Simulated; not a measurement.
Correlation energies from several functionals, in hartree. Species: Rn3+ [Hg] 6p3; He [He]; Cr+ [Ar] 3d5; Bh [Rn] 5f14 6d5 7s2; Mg9+ [He] 2s1. All-electron calculation, non-relativistic Kohn-Sham, exchange-only LDA, spin-polarised, spherical densities, point nucleus. Program: a radial shooting solver on a logarithmic mesh with Libxc functionals. Every spin shell is full or empty, so the densities are truly spherical. Functionals are evaluated on that one density, not self-consistently.

functional     Rn3+         He       Cr+       Bh       Mg9+
PW92        -8.8231   -0.11055   -1.9177  -11.537   -0.25488
VWN5        -8.8590   -0.11092   -1.9274  -11.582   -0.25594
PZ          -8.8298   -0.11039   -1.9076  -11.548   -0.25431
Wigner      -4.4458  -0.095166   -1.1088  -5.7063   -0.11667
Chachiyo    -8.7290   -0.10753   -1.8809  -11.419   -0.25136
PBEsol      -5.8103  -0.051251   -1.1234  -7.7572  -0.076222
LYP         -4.5509  -0.043400   -1.0052  -5.9035  -0.083488
P86         -5.8359  -0.042864   -1.1022  -7.8038  -0.093713
AM05        -8.3282  -0.096127   -1.7576  -10.941   -0.22319
OP (B88)    -4.4630  -0.050542  -0.96688  -5.8148  -0.084186
TPSS        -5.1885  -0.042074  -0.97611  -6.9661  -0.056506
revTPSS     -5.2295  -0.045208  -0.99403  -7.0163  -0.058731
SCAN        -5.2230  -0.037539  -0.97808  -7.0485  -0.059251
r2SCAN      -5.2417  -0.037539  -0.98479  -7.0504  -0.059372
Tao-Mo      -5.0802  -0.028407  -0.91619  -6.8486  -0.040937

Timing: 5 timed runs behind this took 0.05 to 0.29 s of wall time each (median 0.12 s), on one thread (processor not recorded).
